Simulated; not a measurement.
Reactions of `C[O][In]([OH])[O][SiH3]`.

Isolated molecules relaxed with PBE0-D4/def2-TZVP; ΔE leaves out vibrations. CCSD(T)/CBS is the MP2 limit (def2-TZVPP, def2-QZVPP) plus CCSD(T) − MP2 in def2-TZVPP, frozen cores. This one scheme is used for every species. Functionals use def2-TZVPP. Triplets are unrestricted, without spin–orbit coupling. def2 core potentials past Kr. For As, Ga, In, Se outer-core shells are correlated without core-valence functions, which leaves a few kJ/mol of doubt a bond. Scalar relativity is left out up to krypton. Each species was taken in one conformer, which may not be the lowest.

```csv
reaction,PBE-D4 (kJ/mol)
`C[O][In]([OH])[O][SiH3]` + `[CH2]1[CH2][GaH]1` → `C[CH]1[CH2][GaH]1` + `[OH][In]([OH])[O][SiH3]`,-59
`C[O][In]([OH])[O][SiH3]` + `O[AsH2]` → `[SiH3]O[AsH2]` + `C[O][In]([OH])[OH]`,7
`C[O][In]([OH])[O][SiH3]` + `O=C(O)C(F)(F)F` → `COC(=O)C(F)(F)F` + `[OH][In]([OH])[O][SiH3]`,-21
`C[O][In]([OH])[O][SiH3]` + H₂O → `C[O][In]([OH])[OH]` + silanol,12
`C[O][In]([OH])[O][SiH3]` + H₂S → `C[O][In]([OH])[SH]` + silanol,-57
`C[O][In]([OH])[O][SiH3]` + dimethylamine → `C[O][In]([O][SiH3])[N](C)C` + H₂O,19
`C[O][In]([OH])[O][SiH3]` → `[CH2]` (triplet) + `[OH][In]([OH])[O][SiH3]`,383
`C[O][In]([OH])[O][SiH3]` + `OC[SiH2]O` → `OC[SiH2]O[SiH3]` + `C[O][In]([OH])[OH]`,-6
`C[O][In]([OH])[O][SiH3]` + CH₃NH₂ → `CN[SiH3]` + `C[O][In]([OH])[OH]`,47
`C[O][In]([OH])[O][SiH3]` + `CC1=C[Se]1` → `CC1=C([SiH3])[Se]1` + `C[O][In]([OH])[OH]`,46
```

**Question.** Give the CCSD(T)/CBS values in the same order. (Best estimate.)

**Answer.** Computed: -64, 10, -27, 21, -48, 10, 372, -7, 59, 62 kJ/mol.

Largest T1 diagnostic: 0.017, for `C[O][In]([OH])[OH]`.

Wall times of runs on species here (3 to 20 atoms): PBE-D4/def2-TZVPP single point (22 runs), 0.2 to 9 s each on 2 to 4 threads, plus one NVIDIA H100 GPU for 2 of the runs; PBE0-D4/def2-TZVP vibrational analysis (15 runs), 0.8 s to 2.9 min each on 2 to 4 threads, plus one NVIDIA H100 GPU for one of the runs. They ran on various AMD EPYC, Arm Neoverse and Intel Xeon processors (where recorded). Some hosts and some GPUs were shared with other jobs. The program was a development build.
